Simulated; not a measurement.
C₂H₅ClSSi (`C=C[SiH](S)Cl`). The species carries charge 0 and has multiplicity 1.

```xyz
10

C     1.369   -0.913    0.221
C     0.905    0.333    0.252
Si   -0.745    0.831   -0.421
S    -1.997   -0.836   -0.829
Cl   -1.594    2.113    0.950
H     0.788   -1.726   -0.204
H     2.348   -1.171    0.616
H     1.524    1.114    0.690
H    -0.657    1.562   -1.704
H    -1.941   -1.307    0.429
```

Question: List the harmonic frequencies (cm⁻¹, unscaled) at PBE0-D4/def2-TZVP. (Estimate.)

Answer: The calculation gave: 84, 146, 155, 219, 231, 360, 465, 523, 573, 681, 705, 803, 856, 1016, 1018, 1040, 1287, 1437, 1670, 2249, 2704, 3134, 3148, 3222.

Question: Is this a minimum?

Answer: Yes, all 24 modes are real.

Question: Give the ideal-gas thermochemistry at 298.15 K and 1 bar (rigid rotor, harmonic oscillator; point group C1, symmetry number 1).

Answer: Zero-point energy 165.8 kJ/mol; H(298) − E = 187.8 kJ/mol; entropy 359.7 J/(mol·K), of which translation 169.0, rotation 118.5, vibration 72.2; G(298) − E = 80.5 kJ/mol. Modes under 100 cm⁻¹ are hindered rotations or soft bends, so the harmonic entropy is rough.

Question: Rotational constants (cm⁻¹)?

Answer: 0.08819, 0.06489, 0.04086.

Wall-clock times of runs on this molecule (10 atoms): PBE0-D4/def2-TZVP relaxation, 13 s; PBE0-D4/def2-TZVP vibrational analysis, 71 s. They ran on 4 threads of AMD EPYC 9R45. The hosts were shared, so the times are rough. The program was a development build.
